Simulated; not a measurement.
`[CH2]1[CH2][GeH2]1` + `C=CBr` → `C=[CH][GeH]1[CH2][CH2]1` + HBr  (formal exchange of groups at a Ge–H bond)

Gas-phase electronic energies from the program, PBE0-D4/def2-TZVP geometries. CCSD(T)/CBS adds triple-zeta CCSD(T) − MP2 to the extrapolated MP2 energy (def2 sets, frozen cores). For Br, Ge outer-core shells are correlated without core-valence functions, which leaves a few kJ/mol of doubt a bond. Scalar relativity is left out up to krypton. Each species was taken in one conformer, which may not be the lowest.

| species | CCSD(T)/CBS(def2) energy (Eh) |
| --- | --- |
| `[CH2]1[CH2][GeH2]1` | -2155.77534 |
| `C=CBr` | -2651.19815 |
| `C=[CH][GeH]1[CH2][CH2]1` | -2233.06937 |
| HBr | -2573.91920 |

(1) Work out ΔE.

Largest T1 diagnostic among the species: 0.011.

## Answers

(1) ΔE = (-2233.06937) + (-2573.91920) − (-2155.77534) − (-2651.19815) = -0.01508 Eh = -9.5 kcal/mol.

The D4 term adds −1.2 kcal/mol with B3LYP and −0.8 kcal/mol with PBE0; it sums over pairs of atoms, weighted by their polarisabilities, and B3LYP, whose exchange is more repulsive, gets the larger term. From PBE to PBE0 (25 % exact exchange), in def2-TZVPP and without D4, ΔE moves by −0.8 kcal/mol. In def2-TZVPP, CCSD(T) changes the Hartree–Fock value by −1.5 kcal/mol (the triples alone add −0.1 kcal/mol) and MP2 changes it by −1.6 kcal/mol.

B3LYP here is the variant with VWN-RPA as its local correlation; programs differ in this.

Wall times of runs on species here (2 to 13 atoms): PBE0-D4/def2-TZVPP single point (4 runs), 0.5 to 3.2 s each on 2 to 4 threads, plus one NVIDIA H100 GPU for one of the runs; PBE0-D4/def2-TZVP vibrational analysis (3 runs), 3.5 s to 2.1 min each on 2 to 4 threads. They ran on various AMD EPYC and Arm Neoverse processors. The hosts and some GPUs were shared, and the program was a development build.
